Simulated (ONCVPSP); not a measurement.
# Plane-wave convergence, ONCV potential for Se (Z = 34)

```json
{"Element": "selenium (Se)", "Generator": "ONCVPSP 4.0.1", "Type": "optimised norm-conserving Vanderbilt (ONCV)", "Functional": "PBE", "Relativity": "non-relativistic", "Frozen core": "[Ar] 3d10", "Valence charge": "6", "Reference configuration": "4s2 4p4", "Partial waves": "4s: rc 1.30 bohr, ncon 3, nbas 8, qcut 5.7 1/bohr, 3 projectors, debl 2.8 Ha; 4p: rc 1.55 bohr, ncon 3, nbas 6, qcut 4.6 1/bohr, 2 projectors, debl 3.4 Ha; d scattering state at 0.21 Ha: rc 1.45 bohr, ncon 4, nbas 8, qcut 7.2 1/bohr, 2 projectors, debl 0.8 Ha", "Local potential": "polynomial inside 0.90 bohr (lpopt 5, dvloc0 0 Ha)", "Core correction": "Teter function, fcfact 2.5, rcfact 1.35"}
```

For each optimised wave give the share of its norm inside rc, the residual kinetic energy above qcut (Ha) and the cutoffs (Ha) for errors of 10, 1, 0.1 and 0.01 mHa per electron.

| wave | norm inside rc | residual KE | 10 mHa | 1 mHa | 0.1 mHa | 0.01 mHa |
| --- | --- | --- | --- | --- | --- | --- |
| 4s | 0.207 | 1.3e-04 | 8.2 | 11.2 | 34.3 | 156.4 |
| s projector 2 | 0.074 | 1.5e-03 | 12.2 | 17.0 | 39.3 | 160.4 |
| s projector 3 | 0.084 | 7.8e-03 | 15.8 | 20.7 | 128.7 | 250.1 |
| 4p | 0.211 | 6.4e-04 | 3.0 | 9.7 | 26.4 | 45.5 |
| p projector 2 | 0.106 | 7.6e-03 | 10.2 | 21.8 | 66.3 | not reached |
| d projector 1 | 0.028 | 1.2e-03 | 17.0 | 27.4 | 102.8 | 125.3 |
| d projector 2 | 0.072 | 3.9e-03 | 9.4 | 99.0 | 146.8 | 191.8 |

The occupied waves need 11 Ha and 34 Ha for 1 and 0.1 mHa. Note: ghosts flagged at negative energy: s at -210.1 eV, d at -46.1 eV; GHOST(+) flagged for p at 159.4 eV. A true bound ghost makes a file unfit for plane-wave use. 1 of 4 tests not solved or not reliable.

Cost: the ONCVPSP run behind this took 4.5 s of wall time on one thread (processor not recorded).
